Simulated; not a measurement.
O II, 7 electrons, occupied as 1s1.75 2s2 2p3.25 (fractional occupations, a model configuration). All-electron calculation, scalar-relativistic Kohn-Sham, BLYP, spin-polarised, spherical densities, finite nucleus; open shells are filled with parallel spins first; Fermi nuclear charge, rms radius 2.6991 fm. Program: a radial shooting solver on a logarithmic mesh with Libxc functionals.

Unscreened Slater integrals over Kohn-Sham orbitals (cm^-1). They are taken over the spin-up orbitals.

integral     value
F0(2p,2p)   193420
F2(2p,2p)    87749
F0(2p,2s)   190570
G1(2p,2s)   115260
F0(2p,1s)   276100
G1(2p,1s)    32719
F0(2s,2s)   189490
F0(2s,1s)   268760
G0(2s,1s)    20571
F0(1s,1s)  1047400

Derived for the open shells (J is the average intra-shell exchange parameter used in DFT+U). 2p: J = F2/5 = 17550 cm^-1.

The run behind this took 0.26 s on one thread (processor not recorded).
